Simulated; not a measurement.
Reactions of CH₆InNSi, SMILES `N=[C]([SiH3])[InH2]`.

Computed with an electronic-structure code on PBE0-D4/def2-TZVP structures; ΔE is electronic, products minus reactants. CBS: MP2 limit from def2 TZ/QZ plus the TZ coupled-cluster correction, frozen cores. This one scheme is used for every species, atoms too. For atomizations the MP2-based limit and the directly extrapolated one differ by several kJ/mol either way, and by 10 to 25 for some Ge, Se and Sn compounds, so smaller differences from it don't rank the levels. Open shells (•) are unrestricted, without spin–orbit coupling. Spin–orbit coupling would lower the free atoms: a little for C, Si; strongly for In. Elements past krypton have def2 core potentials. For Ga, In, Se outer-core shells are correlated without core-valence functions, so the limit isn't a true one: a few kJ/mol of doubt a bond, and 10 to 20 or more in all where bonds break to atoms. Scalar relativity is left out up to krypton. One conformer a species, not always the lowest. Close contacts that the SMILES don't draw, and that count in the energies: In···N 2.55 Å in `C[C](=N)[InH2]`; In···N 2.43 Å in `NC[NH][InH2]`.

```csv
reaction,CCSD/CBS(def2) (kJ/mol),CCSD(T)/CBS(def2) (kJ/mol)
`N=[C]([SiH3])[InH2]` + `C[O][Ga]([SH])[O]C` → `C[O][Ga]([SH])[O][SiH3]` + `C[C](=N)[InH2]`,-201,-198
`N=[C]([SiH3])[InH2]` + `[SiH3]CS[SiH3]` → `[SiH3][CH2][InH2]` + `N=C([SiH3])S[SiH3]`,-51,-53
`N=[C]([SiH3])[InH2]` + `NCN` → `NC[NH][InH2]` + `N=C[SiH3]`,-68,-69
`N=[C]([SiH3])[InH2]` + `CCNC` → `CC[N](C)[InH2]` + `N=C[SiH3]`,-43,-45
`N=[C]([SiH3])[InH2]` + `[SiH3][SiH2]S` → `[SiH3][SiH2][S][InH2]` + `N=C[SiH3]`,-135,-133
`N=[C]([SiH3])[InH2]` + `C=[N][AlH2]` → `C=[N][InH2]` + `N=[C]([AlH2])[SiH3]`,74,73
`N=[C]([SiH3])[InH2]` + H₂Se → `N=C([SiH3])[SeH]` + `[InH3]`,2,2
`N=[C]([SiH3])[InH2]` + `CO[Si]1(Cl)CO1` → `[SiH3]O[Si]1(Cl)CO1` + `C[C](=N)[InH2]`,-199,-196
`N=[C]([SiH3])[InH2]` → C• + 6 H• + In• + N• + Si•,2896,2948
`N=[C]([SiH3])[InH2]` + `B1CO1` → `[InH2][B]1CO1` + `N=C[SiH3]`,-27,-24
```

Largest T1 diagnostic: 0.016, for `B1CO1`.

Wall-clock times of runs on species here (3 to 15 atoms): PBE0-D4/def2-TZVP relaxation (24 runs), 3.7 s to 2.3 min each on 2 to 8 threads, plus one NVIDIA H100 GPU for 2 of the runs; PBE0-D4/def2-TZVP vibrational analysis (18 runs), 4.5 s to 3.3 min each on 2 to 8 threads. They ran on various AMD EPYC, Arm Neoverse and Intel Xeon processors (where recorded). Some hosts and some GPUs were shared, and the program was a development build.
